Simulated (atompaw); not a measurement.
Pseudopotential generation for Ni: PAW (atompaw), PBEsol, scalar-relativistic.

```
Element                 : Ni
Generator               : atompaw 4.2.0.5
Type                    : PAW
Functional              : PBEsol
Relativity              : scalar-relativistic
Frozen core             : [Ar]
Valence charge          : 10
Reference configuration : 3d8 4s2 4p0
Partial waves           : 4s (bound): rc 2.65 bohr; 4s channel at 2.75 Ry: rc 2.65 bohr; 4p (bound, empty): rc 2.60 bohr; 4p channel at 0.45 Ry: rc 2.65 bohr; 3d (bound): rc 1.00 bohr; 3d channel at 4.4 Ry: rc 1.00 bohr
Local potential         : bessel scheme, radius 2.55 bohr
Core correction         : smooth core density matched at 2.10 bohr
Augmentation charge     : besselshape compensation charge, radius 2.20 bohr; PAW radius 2.65 bohr; waves and projectors: custom rrkj vanderbiltortho
```

All-electron outer shells of the reference configuration (PBEsol, scalar-relativistic, ld1.x):

| shell | level (eV) | outermost node (bohr) | outermost maximum (bohr) |
| --- | --- | --- | --- |
| 3s | -110.78 | 0.30 | 0.64 |
| 3p | -71.25 | 0.27 | 0.65 |
| 3d | -8.90 | – | 0.63 |
| 4s | -5.66 | 0.92 | 2.24 |
| 4p | -1.19 | 1.00 | 3.14 |

Q: Estimate the cutoffs (Ry, on a coarse ladder) from which the occupation-weighted sum of valence levels, in a spherical-Bessel basis at the reference potential, stays within 10 and 1 mRy of its value at 400 Ry.

A: 140 Ry and 230 Ry.

Q: Does the potential have ghost states?

A: No extra level below or beside the all-electron valence levels (s, p, d, f tested).

Q: Is the overlap operator S = 1 + Σ q|β⟩⟨β| positive definite (Bessel basis up to 400 Ry)?

A: Yes: its lowest eigenvalue is 0.62 (p channel).

Q: Which valence shell sets the plane-wave cutoff?

A: 3d: its level needs 160 Ry to come within 1 mRy, against 6 Ry for 4s.

Timing: the atompaw run behind this took 5.8 s on one thread (processor not recorded).
